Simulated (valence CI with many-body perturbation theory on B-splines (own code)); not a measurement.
## Forbidden lines of Ra VII

Level of theory: valence CI with perturbative core correlation (CI+MBPT): four valence electrons over a frozen Dirac-Fock core [Xe] 4f14 5d10, a basis of 11 s, 11 p, 9 d, 7 f, 5 g, 2 h, 1 i functions for each j, with the one-electron correlation potential Σ1 (screened to all orders), the two-electron term Σ2, the three-electron term Σ3, Breit, model QED; selected single and double excitations, second order for the rest, scaled by the run's own slope (own B-spline code, finite nucleus).

Against measured spectra of neutral and singly charged lanthanides and actinides this method errs by a few hundred cm⁻¹ within a configuration and by up to about 5,000 between configurations. No measured spectrum was set against this ion. As an estimate, levels hold to about 250 cm⁻¹ or 0.2 % of their energy and the worst to 1 %, as in measured heavy ions of charge 2 to 7; those with d or f electrons hold less well. Core correlation moves these levels by up to 16000 cm⁻¹, and in measured spectra 5 to 20 % of such shifts remained as error; rates that hang on mixing are uncertain with them. The list stops below the first excitations out of the core.

Lines 1 to 28 of 28 in falling wavelength, among levels below 45.668 eV, chosen from the decays that carry over 1 % of a level's rate. Wavelengths and rates use the calculated energies, so an error of 500 cm⁻¹ moves a line at 16010 Å by 8 % and its rate by three times that or more. Electric multipoles are in the length gauge, E1 and E2 with the static RPA response of the core. S is in atomic units (e²a₀⁴ for E2 and M2, e²a₀⁶ for E3), for M1 in squared Bohr magnetons. Weak lines are less certain than strong ones. Lines between different terms over intervals too small for the method are left out, as are lines whose strength nearly cancels.

Levels are named by their leading jj configuration (3d3/2^4 stands for four electrons in 3d with j = 3/2), which in mixed levels can hold well under half, so a name can repeat and another be missing.

```
λ vac (Å)                   Upper                   Lower  Type   A (s⁻¹)  S (a.u.)
    16010  (6s^2 6p1/2 6p3/2) J=2  (6s^2 6p1/2 6p3/2) J=1    M1  1.35e+00  1.03e+00
     1906  (6s^2 6p1/2 6p3/2) J=1      (6s^2 6p1/2^2) J=0    M1  1.92e+03  1.48e+00
     1819  (5f7/2 6s^2 6p3/2) J=5  (5f7/2 6s^2 6p1/2) J=4    M1  1.71e+03  4.19e+00
     1819  (5f7/2 6s^2 6p3/2) J=5  (5f7/2 6s^2 6p1/2) J=4    E2  4.86e+01  9.50e+00
     1750  (5f7/2 6s^2 6p3/2) J=5  (5f7/2 6s^2 6p1/2) J=3    E2  9.79e+01  1.58e+01
     1727      (6s^2 6p3/2^2) J=2  (6s^2 6p1/2 6p3/2) J=2    M1  1.85e+03  1.77e+00
     1727      (6s^2 6p3/2^2) J=2  (6s^2 6p1/2 6p3/2) J=2    E2  2.49e+02  1.70e+01
     1703  (6s^2 6p1/2 6p3/2) J=2      (6s^2 6p1/2^2) J=0    E2  1.18e+02  7.58e+00
     1559      (6s^2 6p3/2^2) J=2  (6s^2 6p1/2 6p3/2) J=1    M1  2.04e+03  1.43e+00
     1559      (6s^2 6p3/2^2) J=2  (6s^2 6p1/2 6p3/2) J=1    E2  1.44e+02  5.92e+00
     1351      (6s^2 6p3/2^2) J=0  (6s^2 6p1/2 6p3/2) J=2    E2  1.01e+03  4.05e+00
     1246      (6s^2 6p3/2^2) J=0  (6s^2 6p1/2 6p3/2) J=1    M1  6.63e+03  4.76e-01
    735.1  (5f5/2 6s^2 6p1/2) J=3  (6s^2 6p1/2 6p3/2) J=2    E2  2.82e+03  3.79e+00
    713.1  (5f7/2 6s^2 6p3/2) J=4      (6s^2 6p3/2^2) J=2    E2  5.64e+03  8.36e+00
    702.8  (5f5/2 6s^2 6p1/2) J=3  (6s^2 6p1/2 6p3/2) J=1    E2  3.82e+02  4.09e-01
    688.1  (5f7/2 6s^2 6p1/2) J=4  (6s^2 6p1/2 6p3/2) J=2    E2  1.32e+04  1.64e+01
    669.3  (5f7/2 6s^2 6p1/2) J=3  (6s^2 6p1/2 6p3/2) J=1    E2  1.65e+04  1.38e+01
    660.7  (5f5/2 6s^2 6p1/2) J=2  (6s^2 6p1/2 6p3/2) J=1    E2  4.55e+03  2.56e+00
    654.8  (5f5/2 6s^2 6p3/2) J=4      (6s^2 6p3/2^2) J=2    E2  2.12e+04  2.05e+01
    513.1  (5f5/2 6s^2 6p3/2) J=3  (6s^2 6p1/2 6p3/2) J=2    E2  2.66e+04  5.92e+00
    504.7  (5f7/2 6s^2 6p3/2) J=4  (6s^2 6p1/2 6p3/2) J=2    E2  2.44e+04  6.43e+00
    497.2  (5f5/2 6s^2 6p3/2) J=3  (6s^2 6p1/2 6p3/2) J=1    E2  2.02e+04  3.84e+00
    494.9  (5f5/2 6s^2 6p3/2) J=2  (6s^2 6p1/2 6p3/2) J=2    E2  2.20e+04  2.92e+00
    490.6  (5f5/2 6s^2 6p1/2) J=2      (6s^2 6p1/2^2) J=0    E2  7.67e+04  9.73e+00
    487.0  (5f5/2 6s^2 6p3/2) J=1  (6s^2 6p1/2 6p3/2) J=2    E2  6.76e+03  4.96e-01
    480.1  (5f5/2 6s^2 6p3/2) J=2  (6s^2 6p1/2 6p3/2) J=1    E2  3.78e+04  4.30e+00
    474.8  (5f5/2 6s^2 6p3/2) J=4  (6s^2 6p1/2 6p3/2) J=2    E2  3.51e+04  6.81e+00
    472.6  (5f5/2 6s^2 6p3/2) J=1  (6s^2 6p1/2 6p3/2) J=1    E2  5.89e+04  3.72e+00
```

The calculation behind this took 7 min (wall time) on one thread of Intel Xeon at 2.3 GHz. The host was shared with other jobs, which can slow a run.
